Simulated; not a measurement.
Isolated molecules relaxed with PBE0-D4/def2-TZVP; ΔE leaves out vibrations. CCSD(T)/CBS adds triple-zeta CCSD(T) − MP2 to the extrapolated MP2 energy (def2 sets, frozen cores). This one scheme is used for every species. Functionals use def2-TZVPP. One conformer a species, not always the lowest.

`C[Si]C(C)C` → `C[SiH]` + `C=CC`  (β-hydride elimination)

| level | ΔE (kJ/mol) |
| --- | --- |
| B97M-V | 119.6 |
| LC-ωPBE | 135.3 |

Task: What does CCSD(T)/CBS give? (Best estimate.)

Result: Computed: +125.2 kJ/mol. The listed levels differ from it by -5.6, 10.1 kJ/mol.

Largest T1 diagnostic among the species: 0.012.

Leaving LDA and LC-ωPBE aside and taking each functional with its dispersion term where it has one, the values, not all of them listed here, spread over 32.1 kJ/mol, from BLYP-D4 to PBE-QIDH. LDA lies +48.2 kJ/mol from PBE without D4. In def2-TZVPP, CCSD(T) changes the Hartree–Fock value by +45.5 kJ/mol (the triples alone add +4.8 kJ/mol) and MP2 changes it by +61.0 kJ/mol.

CCSD(T)/CBS has its own doubt, a few kJ/mol and more with outer-core shells, so smaller differences from it don't rank the levels.

Wall-clock times of runs on species here (6 to 15 atoms): BLYP-D4/def2-TZVPP single point (3 runs), 0.85 to 3 s each; PBE0-D4/def2-TZVP vibrational analysis (3 runs), 24 s to 4.3 min each. They ran on 2 to 4 threads of Arm Neoverse V1 (where recorded). Some hosts were shared, and the program was a development build.
